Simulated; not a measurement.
All-electron atom: At III in [Hg] 6p3.

Calculated with a radial shooting solver on a logarithmic mesh with Libxc functionals: Dirac Kohn-Sham, PBE, spin-unpolarised, spherical densities, point nucleus; open shells are shared between the two j in proportion to 2j + 1; speed of light set to 1370.36 atomic units (10 times the physical value, a model run).

Energy parts (eV):
total: -579140.85
kinetic: 579746.47
electron-nucleus: -1375950.64
Hartree: 227504.29
exchange-correlation: -10440.97

Orbitals (lengths in bohr, moments of r in powers of bohr; r(90%) holds 90 % of the orbital's charge):
orbital,occ.,eigenvalue (eV),r(90%),<r^2>,<1/r>
1s1/2,2,-85259.51,0.0316,0.0004224,84.61
2s1/2,2,-14519.99,0.114,0.006528,19.99
2p1/2,2,-14003.95,0.102,0.004802,20.04
2p3/2,4,-13984.08,0.102,0.004814,20.00
3s1/2,2,-3537.323,0.273,0.03990,7.804
3p1/2,2,-3289.796,0.265,0.03657,7.763
3p3/2,4,-3285.395,0.265,0.03662,7.753
3d3/2,4,-2823.787,0.239,0.02796,7.693
3d5/2,6,-2822.585,0.239,0.02797,7.690
4s1/2,2,-832.6712,0.579,0.1856,3.467
4p1/2,2,-722.2630,0.588,0.1883,3.384
4p3/2,4,-721.1818,0.588,0.1886,3.381
4d3/2,4,-516.8879,0.606,0.1926,3.214
4d5/2,6,-516.6240,0.606,0.1927,3.213
4f5/2,6,-237.7010,0.641,0.1982,2.928
4f7/2,8,-237.6318,0.641,0.1983,2.928
5s1/2,2,-167.4718,1.25,0.8643,1.523
5p1/2,2,-128.5089,1.33,0.9771,1.424
5p3/2,4,-128.2892,1.34,0.9787,1.422
5d3/2,4,-63.2380,1.63,1.389,1.186
5d5/2,6,-63.1983,1.63,1.389,1.186
6s1/2,2,-32.0594,3.00,4.932,0.6051
6p1/2,1,-22.8612,3.48,6.545,0.5222
6p3/2,2,-22.8329,3.49,6.556,0.5217

The highest occupied level is 6p3/2 at -22.833 eV. The density falls to 0.001 e/bohr^3 at r = 4.14 bohr.

Run time: the run behind this needed 0.26 s of wall time on one thread (processor not recorded).
